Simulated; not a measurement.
`[NH2][In]([SH])[Br]` + ethane → `C[CH2][In]([NH2])[SH]` + HBr  (formal exchange of groups at the In–Br bond)

Program: an electronic-structure code. Geometries: PBE0-D4/def2-TZVP. ΔE: electronic, gas phase. CCSD(T)/CBS adds triple-zeta CCSD(T) − MP2 to the extrapolated MP2 energy (def2 sets, frozen cores). This one scheme is used for every species. DFT in def2-TZVPP. def2 core potentials past Kr. For Br, In outer-core shells are correlated without core-valence functions, which leaves a few kJ/mol of doubt a bond. Scalar relativity is left out up to krypton. One conformer a species, not always the lowest.

```csv
species,B2PLYP energy (Eh)
`[NH2][In]([SH])[Br]`,-3218.41641
`CC`,-79.77340
`C[CH2][In]([NH2])[SH]`,-723.75230
HBr,-2574.37376
```

(1) Work out ΔE.

Largest T1 diagnostic among the species: 0.013.

Answers

(1) ΔE = (-723.75230) + (-2574.37376) − (-3218.41641) − (-79.77340) = 0.06375 Eh = +167.4 kJ/mol. CCSD(T)/CBS gives +160.5 kJ/mol.

In def2-TZVPP, CCSD(T) changes the Hartree–Fock value by −39.6 kJ/mol (the triples alone add −3.6 kJ/mol) and MP2 changes it by −38.9 kJ/mol. The D4 term adds −4.6 kJ/mol with B3LYP and −2.7 kJ/mol with PBE0; it sums over pairs of atoms, weighted by their polarisabilities, and B3LYP, whose exchange is more repulsive, gets the larger term. From PBE to PBE0 (25 % exact exchange), in def2-TZVPP and without D4, ΔE moves by +7.5 kJ/mol.

B3LYP here is the variant with VWN-RPA as its local correlation; programs differ in this.

Wall-clock times of runs on species here (2 to 13 atoms): PBE0-D4/def2-TZVPP single point (4 runs), 0.5 to 4.2 s each on 2 to 4 threads, plus one NVIDIA H100 GPU for one of the runs; PBE0-D4/def2-TZVP vibrational analysis (3 runs), 3.5 s to 1.8 min each on 2 to 4 threads. They ran on AMD EPYC 7R13 or Arm Neoverse V2 (where recorded). Some hosts and some GPUs were shared with other jobs. The program was a development build.
